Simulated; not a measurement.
All-electron atom: Hg II in [Kr] 4d10 4f14 5s2 5p5 5d10 6s1 5f1 (not the ground configuration). All-electron calculation, non-relativistic Kohn-Sham, MS2 meta-GGA, spin-polarised, spherical densities, point nucleus; open shells are filled with parallel spins first (spin-orbit coupling, left out, can overturn this in heavy ions); meta-GGA in the generalised Kohn-Sham scheme; relativity is left out, which matters for an element this heavy. Program: a radial shooting solver on a logarithmic mesh with Libxc functionals.

Normalised radial functions P(r) = r R(r), r in bohr:

```
   r/bohr * 5s down, o 5d up (the largest magnitude, 1.21, reaches the edge; | marks zero, & curves that meet)
 0.003385                             o  *
 0.004005                             o  *
 0.004737                             o   *
 0.005604                             o   *
 0.006682                             o   *
 0.007905                             o   *
 0.009351                             o   *
  0.01106                             o   *
  0.01309                             o   *
  0.01548                             o  *
  0.01831                             o *
  0.02166                             |&
  0.02562                            *|o
  0.03055                          *  |o
  0.03614                        *    | o
  0.04275                       *     |  o
  0.05058                      *      |  o
  0.05983                      *      |    o
  0.07077                        *    |     o
  0.08372                           * |      o
  0.09904                             |  *   o
   0.1172                             |      &
   0.1397                             |     o   *
   0.1653                             |  o      *
   0.1955                             o     *
   0.2312                        o   *|
   0.2735                    *o       |
   0.3236               *   o         |
   0.3828               *   o         |
   0.4528                     *o      |
   0.5357                            o| *
   0.6387                             |      o       *
   0.7556                             |            o         *
   0.8938                             |                  o       *
    1.057                             |                    o   *
    1.251                             |                   *o
     1.48                             |            *     o
     1.75                             |      *       o
     2.07                             |  *       o
    2.449                             |*     o
     2.92                             *   o
    3.455                             * o
    4.087                             *o
    4.834                             &
    5.719                             &
    6.765                             &
    8.002                             &
    9.466                             &
     11.2                             &
    13.35                             &
     15.8                             &
    18.69                             &
     22.1                             &
    26.15                             &
```

5s down: eigenvalue -113.05 eV, 4 radial nodes at r = 0.0241, 0.0899, 0.226, 0.518 bohr, <r> = 0.996 bohr, 90 % of the charge inside 1.42 bohr. 5d up: eigenvalue -31.069 eV, 2 radial nodes at r = 0.192, 0.549 bohr, <r> = 1.37 bohr, 90 % of the charge inside 2.07 bohr.

Timing: the run behind this took 0.33 s (wall time) on one thread (processor not recorded).
